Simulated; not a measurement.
Ionisation ladder of thulium, from Tm XV to Tm XIX. Each ion is in the ground configuration listed by NIST, and IE = E(next ion) - E(this ion). Calculated with a radial shooting solver on a logarithmic mesh with Libxc functionals: non-relativistic Kohn-Sham, r2SCAN, spin-polarised, spherical densities, point nucleus; open shells are filled with parallel spins first (spin-orbit coupling, left out, can overturn this in heavy ions); meta-GGA in the generalised Kohn-Sham scheme; relativity is left out, which matters for an element this heavy.

Tm XV: configuration [Kr] 4d10 4f9; E (hartree) -12880.6842; IE, Delta-SCF (eV) 296.47; -e(HOMO) (eV) 280.08; HOMO 4f down; IE, NIST (eV) 317; kind theory; error (eV) -20.5
Tm XVI: configuration [Kr] 4d10 4f8; E (hartree) -12869.7891; IE, Delta-SCF (eV) 330.04; -e(HOMO) (eV) 313.06; HOMO 4f down; IE, NIST (eV) 352; kind theory; error (eV) -22.0
Tm XVII: configuration [Kr] 4d10 4f7; E (hartree) -12857.6605; IE, Delta-SCF (eV) 377.25; -e(HOMO) (eV) 359.07; HOMO 4f up; IE, NIST (eV) 387; kind theory; error (eV) -9.8
Tm XVIII: configuration [Kr] 4d10 4f6; E (hartree) -12843.7970; IE, Delta-SCF (eV) 414.39; -e(HOMO) (eV) 395.62; HOMO 4f up; IE, NIST (eV) 424; kind theory; error (eV) -9.6
Tm XIX: configuration [Kr] 4d10 4f5; E (hartree) -12828.5685; IE, Delta-SCF (eV) 452.68; -e(HOMO) (eV) 433.35; HOMO 4f up; IE, NIST (eV) 460; kind theory; error (eV) -7.3

Reference values: NIST Atomic Spectra Database (exp. = measured, semi-emp. = semi-empirical, theory = theoretical value adopted there). The ionisation energy per charge of the ion left behind rises most, in proportion, at Tm XVII ([Kr] 4d10 4f7), from 20.627 to 22.191 eV. Relativity is left out here, which matters for elements this heavy. Open shells are spherical and high-spin; term and fine-structure splittings are not resolved.

Time and hardware: 6 timed runs behind this took 0.13 to 3.5 s of wall time each (median 0.15 s), on one thread (processor not recorded).
